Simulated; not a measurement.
Trial structure: C6H4, drawn as C#CC=C=C=C.

```xyz
10

C      2.0219    -0.3151     0.1127
C      3.0316     0.3121     0.3142
C     -2.6317     0.7237    -0.0887
C     -1.4752     0.1250    -0.1017
C     -0.3367    -0.4640    -0.1144
C      0.8202    -1.0633    -0.1274
H      3.9179     0.8628     0.4911
H     -3.3088     0.5741     0.7412
H     -2.9148     1.3708    -0.9076
H      0.8756    -2.1261    -0.3194
```
Charge 0, spin multiplicity 1.

The numbers are results of PBE-D3(BJ)/def2-TZVP, restricted, not measurements.

After 14 energy evaluations the energy has fallen by 34.7 kcal/mol and the intended bonds are there. The end point (Cs): minimum.

Final geometry:
```xyz
10

C      2.0596    -0.2932     0.1027
C      3.1378     0.2694     0.1278
C     -2.7003     0.7016    -0.1474
C     -1.5074     0.1334    -0.0720
C     -0.3641    -0.4032     0.0000
C      0.8330    -0.9908     0.0765
H      4.0800     0.7772     0.1492
H     -3.6146     0.1039    -0.1632
H     -2.8085     1.7875    -0.1967
H      0.8845    -2.0858     0.1230
```

Bonds are judged by distance (1.2 times the sum of covalent radii, 1.32 for bridging hydrogen, 1.5 where pieces are held stiffly; atoms across a flat four-ring of two O, N, S or halogen bridges, and doubly bridged s-block atoms, are not joined).
